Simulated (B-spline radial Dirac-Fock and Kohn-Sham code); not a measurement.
# Rf⁴⁺: non-radiative channels of the 3p3/2 vacancy

System: the Rf⁴⁺ ion, configuration 1s2 2s2 2p6 3s2 3p6 3d10 4s2 4p6 4d10 4f14 5s2 5p6 5d10 5f14 6s2 6p6 (predicted ground configuration).

Method: independent-particle rates on relativistic LDA orbitals of the hole state (multipoles up to L = 3, Coulomb Auger matrix elements, transition energies from Dirac-Fock). Computed with an atomic code on a B-spline grid. Kinetic energies are configuration averages from the vacuum level; the two-hole energies are estimated from single-hole states.

```
transition  kinetic energy (eV)  width (meV)  share (%)
   M3-M5N6                196.9         3170       24.7
   M3-M5N7                222.8         3800       29.7
   M3-M4O3                299.4          157        1.2
   M3-M5O1                391.1          374        2.9
   M3-M5O2                484.4          422        3.3
   M3-M5O3                612.2          352        2.8
   M3-M5O5                769.5          189        1.5
   M3-M5O6                928.8          247        1.9
   M3-M5O7                932.3          278        2.2
   M3-N2N3               2308.7          128        1.0
   M3-N3N3               2783.7          150        1.2
   M3-N3N4               3120.5          230        1.8
   M3-N3N5               3206.4          292        2.3
   M3-N3N6               3645.8          232        1.8
   M3-N3N7               3669.8          263        2.1
   M3-N6N7               4530.1          283        2.2
```

Coster-Kronig rates are the weakest part of this model and often come out 1.5 to 2.5 times too large. The listed channels hold 82 % of the non-radiative rate. Summed by principal shells, of 12.8 eV in all: MMN 54.4 %, MMO 18.6 %, MNN 18.3 %, MNO 5.7 %, MMP 1.9 %, MOO 0.5 %.
